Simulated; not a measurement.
H2AlOS, SMILES `[OH][Al-][SH]` (charge -1, multiplicity 3).

Z-matrix (Å, degrees):
```
Al
O 1 1.7705
H 2 0.9574 1 111.21
S 1 2.2856 2 120.64 3 -98.66
H 4 1.3476 1 101.32 2 82.89
```
Charge -1, spin multiplicity 3.

**Question.** Give the CASSCF energy and the corrected energy for frozen-core fic-MRCISD+Q@CASSCF(2e,2o)/aug-cc-pVTZ // PBE0-D3(BJ)/def2-TZVPD.

**Answer.** 
The CASSCF energy is -715.6014 Ha and the corrected energy comes out as -716.1239 Ha. The weight of the reference is 0.876.
